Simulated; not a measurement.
Reactions of CH8BGaGe, SMILES `[BH2][GaH][GeH2][CH3]`.

Gas-phase electronic energies from the program, PBE0-D4/def2-TZVP geometries. CCSD(T)/CBS is the MP2 limit (def2-TZVPP, def2-QZVPP) plus CCSD(T) − MP2 in def2-TZVPP, frozen cores. This one scheme is used for every species, atoms too. For atomizations the MP2-based limit and the directly extrapolated one differ by several kJ/mol either way, and by 10 to 25 for some Ge, Se and Sn compounds, so smaller differences from it don't rank the levels. Functionals use def2-TZVPP. Open shells (•) are unrestricted, without spin–orbit coupling. Spin–orbit coupling would lower the free atoms: a little for B, C; clearly for Ga, Ge. Elements past krypton have def2 core potentials. For Ga, Ge, Te outer-core shells are correlated without core-valence functions, so the limit isn't a true one: a few kJ/mol of doubt a bond, and 10 to 20 or more in all where bonds break to atoms. Scalar relativity is left out up to krypton. Each species was taken in one conformer, which may not be the lowest.

```tsv
reaction	ωB97M-V (kcal/mol)	B2PLYP (kcal/mol)	r2SCAN-D4 (kcal/mol)	MP2/CBS(def2) (kcal/mol)	CCSD(T)/CBS(def2) (kcal/mol)
`[BH2][GaH][GeH2][CH3]` + `C[SiH2]F` → `[BH2][GaH][CH2][SiH2]F` + `[CH3][GeH3]`	6.7	9.1	7.9	6.9	7.7
`[BH2][GaH][GeH2][CH3]` + H–F → `[BH2][GaH][F]` + `[CH3][GeH3]`	-16.1	-17.2	-15.3	-13.3	-13.3
`[BH2][GaH][GeH2][CH3]` + H₂S → `[CH3][GeH2][SH]` + `[BH2][GaH2]`	-2.9	-2.3	-2.2	-2.4	-1.5
`[BH2][GaH][GeH2][CH3]` + H₂ → `[BH2][GaH2]` + `[CH3][GeH3]`	3.7	3.7	5.6	6.8	5.5
`[BH2][GaH][GeH2][CH3]` + CH₄ → `[BH2][GaH][CH3]` + `[CH3][GeH3]`	12.9	13.4	14.4	13.0	13.2
`[BH2][GaH][GeH2][CH3]` + H₂Te → `[CH3][GeH2][TeH]` + `[BH2][GaH2]`	-7.4	-7.1	-6.8	-9.3	-7.2
`[BH2][GaH][GeH2][CH3]` → `[BH2][GaH][CH3]` + `[GeH2]`	46.8	47.1	52.9	52.9	49.4
`[BH2][GaH][GeH2][CH3]` → B• + C• + Ga• + Ge• + 8 H•	856.9	849.1	865.1	858.4	861.2
`[BH2][GaH][GeH2][CH3]` + ethanol → `[BH2][GaH][O]CC` + `[CH3][GeH3]`	-7.3	-8.5	-6.7	-8.1	-7.4
`[BH2][GaH][GeH2][CH3]` → `[BH2][GaH2]` + `[CH3][GeH]`	46.3	46.7	52.0	52.5	49.2
```

Largest T1 diagnostic: 0.014, for `[BH2][GaH][O]CC`.

Wall-clock times of runs on species here (2 to 13 atoms): PBE0-D4/def2-TZVPP single point (18 runs), 0.05 to 7.5 s each on 2 to 4 threads, plus one NVIDIA H100 GPU for one of the runs; PBE0-D4/def2-TZVP vibrational analysis (16 runs), 0.15 s to 1.9 min each on 2 to 4 threads, plus one NVIDIA H100 GPU for one of the runs. They ran on various AMD EPYC and Arm Neoverse processors (where recorded). Some hosts and some GPUs were shared with other jobs. The program was a development build.
